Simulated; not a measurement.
Reaction (atomization): `F[C@@H]1CCO[C@H]1F` → 4 C• + 2 F• + 6 H• + O•

Computed with an electronic-structure code on PBE0-D4/def2-TZVP structures; ΔE is electronic, products minus reactants. CBS: MP2 limit from def2 TZ/QZ plus the TZ coupled-cluster correction, frozen cores. This one scheme is used for every species, atoms too. For atomizations the MP2-based limit and the directly extrapolated one differ by several kJ/mol either way, and by 10 to 25 for some Ge, Se and Sn compounds, so smaller differences from it don't rank the levels. DFT in def2-TZVPP. HSE06 is defined as in plane-wave codes. No spin–orbit coupling; open shells (•) take unrestricted orbitals. Spin–orbit coupling would lower the free atoms: a little for C, F, O.

```tsv
level	ΔE (eV)	difference from CCSD(T)/CBS
r2SCANh-D4	55.79	-0.15
B2PLYP	55.35	-0.59
r2SCAN	56.17	0.23
r2SCANh	55.72	-0.22
HSE06	56.32	0.38
HF/def2-SVP	40.79	-15.15
CCSD(T)/def2-SVP	53.50	-2.44
CCSD(T)/def2-TZVPP	54.54	-1.40
MP2/def2-QZVPP	56.84	0.90
SCS-MP2/def2-QZVPP	56.16	0.22
CCSD(T)/CBS	55.94	0
```

Largest T1 diagnostic among the species: 0.012.

From r2SCAN to r2SCAN0 (25 % exact exchange), in def2-TZVPP and without D4, ΔE moves by −1.11 eV: exact exchange takes away binding that semilocal exchange gives to molecules. Leaving LDA and LC-ωPBE aside and taking each functional with its dispersion term where it has one, the values, not all of them listed here, spread over 4.15 eV, from BHLYP-D4 to PBE-D4. LDA lies +8.21 eV from PBE without D4, its usual overbinding. In def2-TZVPP, CCSD(T) changes the Hartree–Fock value by +14.54 eV (the triples alone add +0.96 eV) and MP2 changes it by +16.02 eV; breaking electron pairs costs correlation energy, which Hartree–Fock lacks.

Wall times of runs on species here (13 atoms): LC-wPBE/def2-TZVPP single point, 1.4 s; PBE0-D4/def2-TZVPP single point, 1.6 s; r2SCANh-D4/def2-TZVPP single point, 2.4 s; CCSD(T)/def2-SVP single point, 6.5 s; PBE0-D4/def2-TZVP relaxation, 19 s; CCSD(T)/def2-TZVPP single point, 5.5 min. They ran on 4 threads of AMD EPYC 9R45. The hosts were shared, and the program was a development build.
